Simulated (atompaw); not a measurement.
## Logarithmic derivatives: cobalt (Co), PAW (atompaw)

cobalt (Co), PAW, made with atompaw 4.2.0.5 (LDA (PW92), scalar-relativistic). Core [Ar], reference 3d8 4s1 4p0. Waves: 4s (bound): rc 2.55 bohr; 4s channel at 3.84 Ry: rc 2.55 bohr; 4p (bound, empty): rc 2.55 bohr; 4p channel at 0.75 Ry: rc 2.55 bohr; 3d (bound): rc 1.00 bohr; 3d channel at 1.4 Ry: rc 1.00 bohr; 4f channel at 0.25 Ry: rc 2.55 bohr; 4f channel at 3 Ry: rc 1.95 bohr. Local part: troulliermartins scheme with l = 4 at 0 Ry, radius 2.50 bohr. Core correction: smooth core density matched at 2.40 bohr. Augmentation charge: sinc compensation charge, radius 1.95 bohr; PAW radius 2.55 bohr; waves and projectors: custom polynom gramschmidtortho.

The phase is arctan(r·u′/u) with u = r·R(r), unwrapped; energies in Ry, scanned from -2 to 5 Ry. A pole is an energy at which the radial function vanishes at the test radius. The pseudo phase is shifted by a multiple of π to meet the all-electron one at the reference energy, and phase errors are pseudo minus all-electron; the curves can meet again beyond the range given. Levels narrower than the energy grid can be missing from the lists of poles.

Question: For each channel, where are the poles, and over which energies does the pseudopotential scatter like the atom?

Answer:

```json
{"channel": "s", "radius (bohr)": "2.56", "reference energy (Ry)": "-0.34", "poles, all-electron": "1.59", "poles, pseudo": "1.59", "unbroken range about the reference energy with phases within 0.05 rad": "the whole range", "phase error 1 Ry above the reference energy (rad)": "-0.000"}
{"channel": "p", "radius (bohr)": "2.56", "reference energy (Ry)": "-0.07", "poles, all-electron": "2.61", "poles, pseudo": "2.46, 3.54", "unbroken range about the reference energy with phases within 0.05 rad": "below 2.7", "phase error 1 Ry above the reference energy (rad)": "-0.000"}
{"channel": "d", "radius (bohr)": "2.56", "reference energy (Ry)": "-0.33", "poles, all-electron": "-0.18, 4.42", "poles, pseudo": "-0.18, 4.40", "unbroken range about the reference energy with phases within 0.05 rad": "the whole range", "phase error 1 Ry above the reference energy (rad)": "-0.000"}
{"channel": "f", "radius (bohr)": "2.56", "reference energy (Ry)": "0.25", "poles, all-electron": "none", "poles, pseudo": "none", "unbroken range about the reference energy with phases within 0.05 rad": "the whole range", "phase error 1 Ry above the reference energy (rad)": "+0.000"}
```

Phases in the d channel:

```json
{"E (Ry)": "-2.00", "all-electron": "1.309", "pseudo": "1.309"}
{"E (Ry)": "-1.76", "all-electron": "1.292", "pseudo": "1.292"}
{"E (Ry)": "-1.52", "all-electron": "1.271", "pseudo": "1.271"}
{"E (Ry)": "-1.28", "all-electron": "1.242", "pseudo": "1.242"}
{"E (Ry)": "-1.04", "all-electron": "1.199", "pseudo": "1.199"}
{"E (Ry)": "-0.80", "all-electron": "1.120", "pseudo": "1.120"}
{"E (Ry)": "-0.56", "all-electron": "0.870", "pseudo": "0.870"}
{"E (Ry)": "-0.32", "all-electron": "-1.117", "pseudo": "-1.117"}
{"E (Ry)": "-0.08", "all-electron": "-1.691", "pseudo": "-1.691"}
{"E (Ry)": "0.16", "all-electron": "-1.821", "pseudo": "-1.821"}
{"E (Ry)": "0.40", "all-electron": "-1.903", "pseudo": "-1.903"}
{"E (Ry)": "0.64", "all-electron": "-1.984", "pseudo": "-1.984"}
{"E (Ry)": "0.88", "all-electron": "-2.083", "pseudo": "-2.083"}
{"E (Ry)": "1.12", "all-electron": "-2.224", "pseudo": "-2.224"}
{"E (Ry)": "1.36", "all-electron": "-2.445", "pseudo": "-2.445"}
{"E (Ry)": "1.60", "all-electron": "-2.815", "pseudo": "-2.815"}
{"E (Ry)": "1.84", "all-electron": "-3.342", "pseudo": "-3.342"}
{"E (Ry)": "2.08", "all-electron": "-3.823", "pseudo": "-3.823"}
{"E (Ry)": "2.32", "all-electron": "-4.128", "pseudo": "-4.128"}
{"E (Ry)": "2.56", "all-electron": "-4.309", "pseudo": "-4.309"}
{"E (Ry)": "2.80", "all-electron": "-4.423", "pseudo": "-4.424"}
{"E (Ry)": "3.04", "all-electron": "-4.502", "pseudo": "-4.503"}
{"E (Ry)": "3.28", "all-electron": "-4.559", "pseudo": "-4.560"}
{"E (Ry)": "3.52", "all-electron": "-4.603", "pseudo": "-4.604"}
{"E (Ry)": "3.76", "all-electron": "-4.639", "pseudo": "-4.640"}
{"E (Ry)": "4.00", "all-electron": "-4.669", "pseudo": "-4.670"}
{"E (Ry)": "4.24", "all-electron": "-4.695", "pseudo": "-4.696"}
{"E (Ry)": "4.48", "all-electron": "-4.718", "pseudo": "-4.720"}
{"E (Ry)": "4.72", "all-electron": "-4.740", "pseudo": "-4.743"}
{"E (Ry)": "4.96", "all-electron": "-4.762", "pseudo": "-4.765"}
```

The atompaw run behind this took 19 s (wall time) on one thread (processor not recorded).
